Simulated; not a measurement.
Cost and result for the atomization energy of C$_{6}$H$_{10}$Cl$_{2}$Si, SMILES `C=CC[Si](Cl)(Cl)CC=C` (19 atoms, 18 bonds).

```xyz
19

C     1.0706   -0.2429    2.7407
C     0.4252    0.3159    1.7252
C    -0.9327   -0.0758    1.2503
Si   -0.8380   -1.2276   -0.2166
Cl   -0.1541   -3.0597    0.4074
Cl   -2.7380   -1.4799   -0.9661
C     0.2730   -0.6173   -1.5885
C    -0.1603    0.7150   -2.0957
C     0.4845    1.8565   -1.8892
H     2.0682    0.0765    3.0171
H     0.6244   -1.0372    3.3306
H     0.9148    1.1050    1.1592
H    -1.5101    0.7979    0.9320
H    -1.5024   -0.5884    2.0306
H     0.2516   -1.3740   -2.3800
H     1.2920   -0.5818   -1.1901
H    -1.0946    0.7318   -2.6527
H     0.1016    2.7965   -2.2678
H     1.4243    1.8894   -1.3463
```

The species carries charge 0 and has multiplicity 1. The structure was optimised at the PBE0-D4/def2-TZVP level. It is one conformer, not always the lowest. Program: an electronic-structure code. All runs use 5 threads of an AMD EPYC 7R13 on a shared host and a share of an NVIDIA H100 80 GB. Times are those of one run each, without the atoms' runs, and a repeat can differ threefold. Electronic energies, without spin–orbit coupling; frozen cores. CCSD(T)/CBS adds CCSD(T) − MP2 in def2-TZVPP to the MP2 limit, and its time is that of the two runs behind it. T1 = 0.010. B3LYP takes the VWN-RPA correlation (the form of Gaussian; ORCA's B3LYP/G). HSE06 is the plane-wave form, built on full-range PBE exchange.

CCSD(T)/CBS is a level of theory with its own doubt, some kJ/mol a heavy atom from the limit and from the frozen cores, so smaller differences don't rank the functionals.

| level | functions | wall time | atomization (kJ/mol) | difference from CCSD(T)/CBS | per bond |
| --- | --- | --- | --- | --- | --- |
| BLYP-D4/def2-TZVPP | 452 | 12 s | 7716.3 | -36.6 | -2.0 |
| PBE0-D4/def2-TZVPP | 452 | 12 s | 7830.1 | 77.2 | 4.3 |
| MP2/def2-QZVPP | 852 | 12 s | 7822.5 | 69.6 | 3.9 |
| B3LYP-D4/def2-TZVPP (with forces) | 452 | 13 s | 7748.0 | -4.9 | -0.3 |
| PBE-D4/def2-TZVPP (with forces) | 452 | 13 s | 7933.0 | 180.1 | 10.0 |
| B97M-V/def2-TZVPP | 452 | 13 s | 7797.5 | 44.6 | 2.5 |
| CCSD(T)/def2-SVP | 188 | 13 s | 7391.0 | -361.9 | -20.1 |
| ωB97M-V/def2-TZVPP (with forces) | 452 | 13 s | 7789.0 | 36.1 | 2.0 |
| HSE06-D4/def2-TZVPP | 452 | 14 s | 7835.0 | 82.1 | 4.6 |
| CAM-B3LYP-D4/def2-TZVPP | 452 | 14 s | 7767.7 | 14.8 | 0.8 |
| B2PLYP/def2-TZVPP | 452 | 15 s | 7664.5 | -88.4 | -4.9 |
| CCSD(T)/def2-TZVPP | 452 | 46 s | 7565.8 | -187.1 | -10.4 |
| CCSD(T)/CBS(def2) | – | 58 s | 7752.9 | 0.0 | 0.0 |

At CCSD(T), def2-SVP lies −361.9 kJ/mol from the extrapolated value and def2-TZVPP −187.1 kJ/mol: correlation converges slowly with the basis, and small sets miss more of it in the bonded molecule than in its fragments. The D4 term adds +96.9 kJ/mol with B3LYP and +52.9 kJ/mol with PBE0; it sums over pairs of atoms, weighted by their polarisabilities, and B3LYP, whose exchange is more repulsive, gets the larger term. From PBE to PBE0 (25 % exact exchange), in def2-TZVPP and without D4, the atomization energy moves by −95.0 kJ/mol: exact exchange takes away binding that semilocal exchange gives to molecules.
